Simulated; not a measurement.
FGaH₄SSi (`F[SiH](S)[GaH2]`). Charge 0, multiplicity 1.

Cartesian coordinates in Å:
```
F -1.2332 -0.2046 1.8479
Si -0.9227 -0.2751 0.2723
S -1.3867 1.5670 -0.7048
Ga 1.4129 -0.6609 -0.1661
H -1.9117 -1.2116 -0.3186
H -0.3130 2.2296 -0.2400
H 2.4503 0.3553 0.4355
H 1.9042 -1.7997 -1.1262
```

(1) What are the harmonic wavenumbers in cm⁻¹ at PBE0-D4/def2-TZVP (finite differences of forces, unscaled)? (Best estimate.)

(2) Is this a minimum?

(3) Give the ideal-gas thermochemistry at 298.15 K and 1 bar (rigid rotor, harmonic oscillator; point group C1, symmetry number 1).

## Answers

(1) Computed: 62, 101, 156, 218, 286, 336, 417, 512, 559, 648, 741, 808, 850, 877, 1956, 1972, 2223, 2700.

(2) Yes, all 18 modes are real.

(3) Zero-point energy 92.2 kJ/mol; H(298) − E = 114.4 kJ/mol; entropy 367.3 J/(mol·K), of which translation 171.6, rotation 118.8, vibration 76.9; G(298) − E = 4.9 kJ/mol. Modes under 100 cm⁻¹ are hindered rotations or soft bends, so the harmonic entropy is rough.

Wall times of runs on this molecule (8 atoms): PBE0-D4/def2-TZVP relaxation, 46 s; PBE0-D4/def2-TZVP vibrational analysis, 73 s. They ran on 4 threads of Intel Xeon Platinum 8488C. The hosts were shared, so the times are rough. The program was a development build.
